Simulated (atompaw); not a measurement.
# Pseudopotential generation for bromine: PAW (atompaw), PBE, scalar-relativistic.

atompaw 4.2.0.5 input, output lines left out:

```
Br 35
GGA-PBE scalarrelativistic loggrid 1500 logderivrange -3 5 201
4 4 3 0 0 0
4 1 5
0 0 0
c
c
c
v
c
c
v
c
1
1.50 1.20 1.30 1.25
y
-0.9
n
y
1.5
n
custom polynom2 7 10 vanderbiltortho besselshape
2 0.5 troulliermartins
1.50
1.50
1.50
1.50
```

Does this generation succeed?

No. atompaw 4.2.0.5 stopped with "atompaw: The overlap operator has at least one negative eigenvalue!": the overlap operator built from these waves and projectors is not positive definite.

The atompaw run behind this lasted 4.4 s of wall time on one thread (processor not recorded).
